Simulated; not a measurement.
Values are calculated unless marked as measured or tabulated.
Og I, configuration [Rn] 5f14 6d10 7s2 7p6 (a chosen configuration; the ground configuration is not known).

Code: a radial shooting solver on a logarithmic mesh with Libxc functionals. Model: Dirac Kohn-Sham, PBE, spin-unpolarised, spherical densities, point nucleus.

Energy parts (eV):
| part | energy |
|---|---|
| total | -1502028.20 |
| kinetic | 2416726.55 |
| electron-nucleus | -4417628.77 |
| Hartree | 520460.66 |
| exchange-correlation | -21586.62 |

Orbitals (lengths in bohr, moments of r in powers of bohr):
orbital  occ.  eigenvalue (eV)      <r^2>       <r>      <r^4>
1s1/2       2        -224864.3  0.0001120  0.008649  4.169e-08
2s1/2       2        -47047.27   0.001580   0.03558  4.788e-06
2p1/2       2        -45554.23  0.0009979   0.02723  2.450e-06
2p3/2       4        -30593.27   0.002156   0.04196  9.235e-06
3s1/2       2        -12756.88    0.01069   0.09574  0.0001777
3p1/2       2        -12118.40   0.009312   0.08837  0.0001432
3p3/2       4        -8459.321    0.01537    0.1147  0.0003713
3d3/2       4        -7627.125    0.01117   0.09744  0.0002204
3d5/2       6        -7058.229    0.01266    0.1042  0.0002757
4s1/2       2        -3754.488    0.04823    0.2060   0.003338
4p1/2       2        -3455.805    0.04677    0.2019   0.003215
4p3/2       4        -2394.119    0.07071    0.2493   0.007214
4d3/2       4        -1984.112    0.06645    0.2401   0.006692
4d5/2       6        -1826.528    0.07294    0.2519   0.008013
4f5/2       6        -1290.963    0.06129    0.2307   0.006274
4f7/2       8        -1243.810    0.06409    0.2362   0.006818
5s1/2       2        -1038.608     0.1833    0.4044    0.04655
5p1/2       2        -905.3658     0.1896    0.4103    0.05046
5p3/2       4        -589.4248     0.2807    0.5001     0.1102
5d3/2       4        -411.7957     0.3090    0.5224     0.1382
5d5/2       6        -369.7637     0.3386    0.5470     0.1659
6s1/2       2        -222.6657     0.7105    0.7990     0.6972
6p1/2       2        -171.8039     0.7937    0.8432     0.8840
5f5/2       6        -156.5572     0.4242    0.6066     0.2859
5f7/2       8        -146.7896     0.4441    0.6207     0.3137
6p3/2       4         -96.2691      1.246     1.056      2.198
6d3/2       4         -38.9549      1.807     1.264      4.990
6d5/2       6         -32.0337      2.052     1.345      6.514
7s1/2       2         -27.7862      3.574     1.788      18.64
7p1/2       2         -14.7337      4.912     2.084      37.31
7p3/2       4          -5.4638      10.21     2.984      173.1

The highest occupied level is 7p3/2 at -5.464 eV. The density falls to 0.001 e/bohr^3 at r = 4.87 bohr.

Cost: the run behind this needed 0.23 s (wall time) on one thread (processor not recorded).
